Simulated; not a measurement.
`FC(Cl)C=S` and `OBC(F)Cl` differ in one atom or group.

PBE0-D4/def2-TZVP geometries, multiplicity 1. Each molecule was computed in one conformer, which needn't be the lowest.

```csv
property,`FC(Cl)C=S`
LUMO energy (B3LYP/def2-TZVPP) / eV,-3.24
HOMO–LUMO gap (PBE/def2-TZVPP) / eV,2.00
HOMO–LUMO gap (B3LYP/def2-TZVPP) / eV,3.76
zero-point energy (PBE0-D4/def2-TZVP) / kJ/mol,99.5
size of the dipole moment (PBE/def2-TZVPP) / D,0.12
size of the dipole moment (ωB97M-V/def2-TZVPP) / D,0.25
```

Q: What does the change do to each property? (Best estimate.)

A: The calculation gave: 
| property | `OBC(F)Cl` | shift |
| --- | --- | --- |
| LUMO energy (B3LYP/def2-TZVPP) / eV | -1.14 | 2.10 |
| HOMO–LUMO gap (PBE/def2-TZVPP) / eV | 5.16 | 3.16 |
| HOMO–LUMO gap (B3LYP/def2-TZVPP) / eV | 7.18 | 3.42 |
| zero-point energy (PBE0-D4/def2-TZVP) / kJ/mol | 129.2 | 29.7 |
| size of the dipole moment (PBE/def2-TZVPP) / D | 1.15 | 1.03 |
| size of the dipole moment (ωB97M-V/def2-TZVPP) / D | 1.19 | 0.94 |

With PBE0 the HOMO falls by 1.29 eV and the LUMO rises by 2.17 eV, so the gap widens by about 3.46 eV. PBE moves the HOMO by -1.11 eV and ωB97M-V by -1.38 eV. The zero-point energy changes by 29.7 kJ/mol with +3 modes. Dipoles are sizes alone; their direction can turn.

B3LYP here is the variant with VWN-RPA as its local correlation; programs differ in this.

Positive LUMOs are unbound, so they and the gaps depend on the basis.

Wall-clock times of runs on species here (7 to 8 atoms): PBE0-D4/def2-TZVPP single point (2 runs), 3.6 to 4.5 s each; B97M-V/def2-TZVPP single point (2 runs), 12 to 15 s each; wB97M-V/def2-TZVPP single point (2 runs), 14 to 18 s each; PBE0-D4/def2-TZVP relaxation (2 runs), 39 to 49 s each; PBE0-D4/def2-TZVP vibrational analysis (2 runs), 2.3 to 2.5 min each. They ran on 2 threads of Arm Neoverse V1. The hosts were shared, and the program was a development build.
